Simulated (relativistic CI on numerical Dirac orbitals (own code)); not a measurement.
Calculated levels, At³⁹⁺

These numbers are calculated, not measured: Dirac-Coulomb-Breit CI, KLI orbitals optimised for each configuration, a model potential for QED, unscaled Slater integrals (own radial code, finite nucleus).

Configuration list (outside the closed core [Ar] 3d10): 4s²4p⁶4d¹⁰, 4s²4p⁶4d⁹4f, 4s²4p⁵4d¹⁰4f, 4s4p⁶4d¹⁰4f, 4s²4p⁶4d⁹5s, 4s²4p⁶4d⁹5p, 4s²4p⁶4d⁹5d, 4s²4p⁵4d¹⁰5s, 4s²4p⁶4d⁹5f, 4s²4p⁵4d¹⁰5p, 4s²4p⁶4d⁹5g, 4s²4p⁶4d⁹6s, 4s²4p⁵4d¹⁰5d, 4s4p⁶4d¹⁰5s, 4s²4p⁶4d⁹6p, 4s²4p⁶4d⁹6d, 4s²4p⁵4d¹⁰5f, 4p⁶4d¹⁰4f², 4p⁶4d⁹4f³, 4p⁵4d¹⁰4f³, 4p⁶4d⁹4f²5s, 4p⁶4d⁹4f²5p, 4p⁶4d⁹4f²5d. Double excitations out of closed p, d and f shells are left out; levels of such configurations are missing from the list, as are those of other unlisted configurations, and high levels can miss mixing partners. These lack a partner that the ground configuration has and come out too high: 4s²4p⁵4d¹⁰5s, 4s²4p⁶4d⁹5f, 4s²4p⁵4d¹⁰5p, 4s²4p⁶4d⁹5g, 4s²4p⁶4d⁹6s.

| No. | Configuration | Term | J | E (eV) | % | Landé g | jj configuration (%) |
| --- | --- | --- | --- | --- | --- | --- | --- |
| 1 | 4s²4p⁶4d¹⁰ | ¹S | 0 | 0.000 | 100 |  | closed (100) |
| 2 | 4s²4p⁶4d⁹4f | ³P° | 0 | 244.232 | 100 |  | 4d5/2^5 4f5/2 (100) |
| 3 | 4s²4p⁶4d⁹4f | ³P° | 1 | 247.764 | 79 | 1.287 | 4d5/2^5 4f5/2 (89) |
| 4 | 4s²4p⁶4d⁹4f | ³H° | 5 | 252.985 | 57 | 1.021 | 4d5/2^5 4f5/2 (100) |
| 5 | 4s²4p⁶4d⁹4f | ³D° | 2 | 253.524 | 52 | 1.159 | 4d5/2^5 4f5/2 (90) |
| 6 | 4s²4p⁶4d⁹4f | ³F° | 3 | 257.134 | 58 | 1.081 | 4d5/2^5 4f5/2 (94) |
| 7 | 4s²4p⁶4d⁹4f | ³G° | 4 | 258.039 | 48 | 1.022 | 4d5/2^5 4f5/2 (99) |
| 8 | 4s²4p⁶4d⁹4f | ³H° | 6 | 260.102 | 100 | 1.162 | 4d5/2^5 4f7/2 (100) |
| 9 | 4s²4p⁶4d⁹4f | ¹D° | 2 | 261.427 | 51 | 1.064 | 4d5/2^5 4f7/2 (89) |
| 10 | 4s²4p⁶4d⁹4f | ³F° | 4 | 266.238 | 65 | 1.150 | 4d5/2^5 4f7/2 (99) |
| 11 | 4s²4p⁶4d⁹4f | ³G° | 5 | 268.440 | 80 | 1.155 | 4d5/2^5 4f7/2 (100) |
| 12 | 4s²4p⁶4d⁹4f | ³D° | 3 | 269.477 | 45 | 1.112 | 4d5/2^5 4f7/2 (93) |
| 13 | 4s²4p⁶4d⁹4f | ³D° | 1 | 273.946 | 76 | 0.716 | 4d5/2^5 4f7/2 (53) |
| 14 | 4s²4p⁶4d⁹4f | ³H° | 4 | 287.172 | 79 | 0.839 | 4d3/2^3 4d5/2^6 4f5/2 (98) |
| 15 | 4s²4p⁶4d⁹4f | ¹D° | 2 | 289.397 | 47 | 0.932 | 4d3/2^3 4d5/2^6 4f5/2 (90) |
| 16 | 4s²4p⁶4d⁹4f | ³D° | 2 | 295.105 | 48 | 1.159 | 4d3/2^3 4d5/2^6 4f7/2 (89) |
| 17 | 4s²4p⁶4d⁹4f | ³G° | 3 | 295.949 | 71 | 0.822 | 4d3/2^3 4d5/2^6 4f5/2 (96) |
| 18 | 4s²4p⁶4d⁹4f | ¹H° | 5 | 298.493 | 42 | 1.042 | 4d3/2^3 4d5/2^6 4f7/2 (99) |
| 19 | 4s²4p⁶4d⁹4f | ³F° | 3 | 302.211 | 35 | 1.131 | 4d3/2^3 4d5/2^6 4f7/2 (95) |
| 20 | 4s²4p⁶4d⁹4f | ³G° | 4 | 303.222 | 48 | 1.067 | 4d3/2^3 4d5/2^6 4f7/2 (99) |
| 21 | 4s²4p⁶4d⁹4f | ¹P° | 1 | 337.217 | 95 | 0.982 | 4d3/2^3 4d5/2^6 4f5/2 (61) |
| 22 | 4s²4p⁵4d¹⁰4f | ³D | 1 | 513.104 | 100 | 0.495 | 4p3/2^3 4f5/2 (100) |
| 23 | 4s²4p⁵4d¹⁰4f | ³D | 2 | 518.519 | 69 | 1.009 | 4p3/2^3 4f5/2 (85) |
| 24 | 4s²4p⁵4d¹⁰4f | ³G | 4 | 519.235 | 56 | 1.033 | 4p3/2^3 4f5/2 (100) |
| 25 | 4s²4p⁵4d¹⁰4f | ³F | 3 | 522.939 | 54 | 1.011 | 4p3/2^3 4f5/2 (98) |
| 26 | 4s²4p⁵4d¹⁰4f | ³G | 5 | 525.967 | 100 | 1.195 | 4p3/2^3 4f7/2 (100) |
| 27 | 4s²4p⁵4d¹⁰4f | ¹F | 3 | 529.844 | 49 | 1.122 | 4p3/2^3 4f7/2 (98) |
| 28 | 4s²4p⁵4d¹⁰4f | ³F | 4 | 534.081 | 69 | 1.170 | 4p3/2^3 4f7/2 (100) |
| 29 | 4s²4p⁵4d¹⁰4f | ¹D | 2 | 537.024 | 63 | 0.931 | 4p3/2^3 4f7/2 (85) |
| 30 | 4s²4p⁶4d⁹5s | ³D | 3 | 588.500 | 100 | 1.329 | 4d5/2^5 5s (100) |

Energies count from the lowest computed level; ° marks odd parity. Filled j subshells are mostly left out of the jj labels.

The mean weight of the leading LS term, summed over parents, in these 30 levels is 68 %, and that of the leading jj configuration (from the same eigenvectors) 93 %, so jj coupling describes them better and the LS labels are nominal.

At this charge energies of transitions that change n are usually good to better than 1 %, and those within a shell (Δn = 0) to a few per cent.

LS names give the leading component of a level, which can be under half, so a name can repeat, a term be missing and a line seem to break the LS rules.

Cost: the calculation behind this took 3.9 s of wall time on one thread of Intel Xeon Platinum 8488C (Sapphire Rapids). The host was shared, so the time is rough.
